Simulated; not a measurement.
Reactions of `F[SiH2]NC[SiH3]`.

Calculated with an electronic-structure code (gas phase, PBE0-D4/def2-TZVP geometries, no zero-point term in ΔE). CBS: MP2 limit from def2 TZ/QZ plus the TZ coupled-cluster correction, frozen cores. This one scheme is used for every species. For Ge outer-core shells are correlated without core-valence functions, which leaves a few kJ/mol of doubt a bond. Scalar relativity is left out up to krypton. One conformer a species, not always the lowest.

```csv
reaction,MP2/CBS(def2) (kcal/mol),CCSD(T)/CBS(def2) (kcal/mol)
`F[SiH2]NC[SiH3]` + H₂ → `CN[SiH2]F` + SiH₄,-8.4,-9.6
`F[SiH2]NC[SiH3]` + `CB(F)[SiH3]` → `CB([SiH3])[SiH3]` + `FCN[SiH2]F`,47.6,45.3
`F[SiH2]NC[SiH3]` + `N=CF` → `F/C=N/[SiH2]F` + `NC[SiH3]`,0.3,0.9
`F[SiH2]NC[SiH3]` → `NC[SiH3]` + `F[SiH]`,69.9,65.2
`F[SiH2]NC[SiH3]` + `C[CH2][GeH]([F])[Cl]` → `C[CH2][GeH]([SiH3])[Cl]` + `FCN[SiH2]F`,21.9,19.9
```

Largest T1 diagnostic: 0.015, for `F[SiH]`.

Wall times of runs on species here: PBE0-D4/def2-TZVP vibrational analysis (9 runs), 0.15 s to 3.2 min each. They ran on 2 threads of various AMD EPYC and Arm Neoverse processors (where recorded), plus one NVIDIA H100 GPU for one of the runs. Some shared hosts and GPUs; development build.
